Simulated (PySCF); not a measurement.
Caution: the restricted solution is unstable towards spin-unrestricted or complex orbitals, so a lower solution exists.

Z-matrix (Å, degrees):
```
C
B 1 1.3868
H 1 1.0874 2 122.70
H 1 1.0875 3 114.61 2 179.99
B 2 1.7392 4 155.14 1 -180.00
```
Charge 0, multiplicity 1.

**Question.** What is the computed HOMO–LUMO gap, dipole moment, LUMO, total energy and HOMO (PySCF with PBE0-D3(BJ)/def2-TZVP)?

**Answer.** 
```json
{
 "HOMO–LUMO gap": "2.57 eV",
 "dipole_moment": "0.554 e·Å",
 "LUMO": "-3.72 eV",
 "total_energy": "-88.6844 Ha",
 "HOMO": "-6.29 eV"
}
```
